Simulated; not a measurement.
Species: Cm69+. Configuration: [Ar] 3d9. Calculated with a radial shooting solver on a logarithmic mesh with Libxc functionals: non-relativistic Kohn-Sham, LDA (Slater exchange, Perdew-Wang correlation), spin-unpolarised, spherical densities, point nucleus; relativity is left out, which matters for an element this heavy.

Normalised radial functions P(r) = r R(r), r in bohr:

r,3s
0.001351,0.3720
0.001703,0.4528
0.002165,0.5493
0.002753,0.6572
0.003472,0.7684
0.004413,0.8820
0.00561,0.9795
0.007132,1.0380
0.008995,1.0277
0.01143,0.9097
0.01454,0.6436
0.01833,0.2222
0.0233,-0.3680
0.02963,-1.0262
0.03736,-1.5520
0.0475,-1.7218
0.06038,-1.2636
0.07614,-0.1712
0.0968,1.3270
0.1231,2.5559
0.1552,2.9030
0.1973,2.3018
0.2508,1.2633
0.3163,0.4752
0.4021,0.1053
0.5111,0.0125
0.6446,0.0008
0.8195,0.0000

3s: eigenvalue -9115.3 eV, 2 radial nodes at r = 0.0202, 0.0784 bohr, <r> = 0.158 bohr, 90 % of the charge inside 0.229 bohr.

Run time: the run behind this took 0.06 s on one thread (processor not recorded).
